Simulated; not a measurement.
Coulomb parameter of the 5f shell of the fermium ion Fm+ in the model configuration [Rn] 5f12 7s1, as a second difference U = [E(n + 0.5) + E(n - 0.5) - 2 E(n)] / (0.5)^2 with all orbitals relaxed. "Bare": the charge of the atom changes with n. "Screened": the 7s shell takes up the change at fixed total charge, which measures U(5f,5f) + U(7s,7s) - 2 U(5f,7s). Calculated with a radial shooting solver on a logarithmic mesh with Libxc functionals: Dirac Kohn-Sham, LDA (Slater exchange, Perdew-Wang correlation), spin-unpolarised, spherical densities, point nucleus; open shells are shared between the two j in proportion to 2j + 1. Estimate both.

Answer. U(bare) = 12.839 eV, U(screened by 7s) = 3.945 eV.

Time and hardware: 5 timed runs behind this needed 0.21 to 0.22 s of wall time each (median 0.22 s), on one thread of Arm Neoverse V2. The hosts were shared with other jobs.
